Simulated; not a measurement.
Geometry (Å), basis def2-QZVPPD:
```xyz
2

N      0.00000     0.00000    -1.05712
P      0.00000     0.00000     0.49332
```

Output of a run of the program:

```
WARN dft: RAYON_NUM_THREADS=1 ignored (pool sized by the plan → 1); use --threads N
Functional definition: HF
integrals: 0.05 GiB planned
205 factors; integrals over basis functions are off by at most 1.2e0 eV
340 factors; integrals over basis functions are off by at most 5.5e-1 eV
mean field: 0.22 GiB planned
mean field evaluation 1: about -10752.2935 eV, gradient 1.1e1 eV
mean field evaluation 2: about -10753.1942 eV, gradient 5.9e0 eV
mean field evaluation 4: about -10753.4019 eV, gradient 1.5e0 eV
mean field evaluation 8: about -10753.4297 eV, gradient 4.7e-1 eV
mean field evaluation 16: about -10751.4643 eV, gradient 1.3e1 eV
mean field evaluation 32: about -10753.5429 eV, gradient 1.5e0 eV
mean field -10753.64395966 eV, -395.1891264359 hartree, gradient 2.6e-6 eV, S^2 1.220429; 5 other end points of the search recorded, 0 dependent functions left out
6 core orbitals not correlated
reference -10753.64395966 eV, -395.1891264359 hartree; 6, 5 occupied and 127, 128 virtual orbitals, 340 factors
second order -8.95941549 eV of doubles, -0.00000000 eV of singles
Total energy: -10762.60337515 eV, -395.5183788823 hartree
```

Question: Write an input that produces this run.

Answer: One answer among several that fit: 
```yaml
crystal:
  periodic: [false, false, false]
  atoms:
    - {symbol: N, position_ang: [-0.00000000, -0.00000000, -1.05712003]}
    - {symbol: P, position_ang: [0.00000000, 0.00000000, 0.49332268]}
basis:
  gaussian:
    orbitals: def2-QZVPPD.json
    fitting: {mean_field: def2-universal-jkfit, correlation: def2-QZVPPD-RIFIT.json}
total_charge: -1
magnetization: {spin_polarized: true, initial_magnetization: 1}
correlation: {method: mp2, electrons: outside_noble_gas}
``` A basis named .json is the Basis Set Exchange file of that set.

The determinant is spin-contaminated: <S^2> is 1.22 against 0.75 for a pure state.

Keys are those of the program.
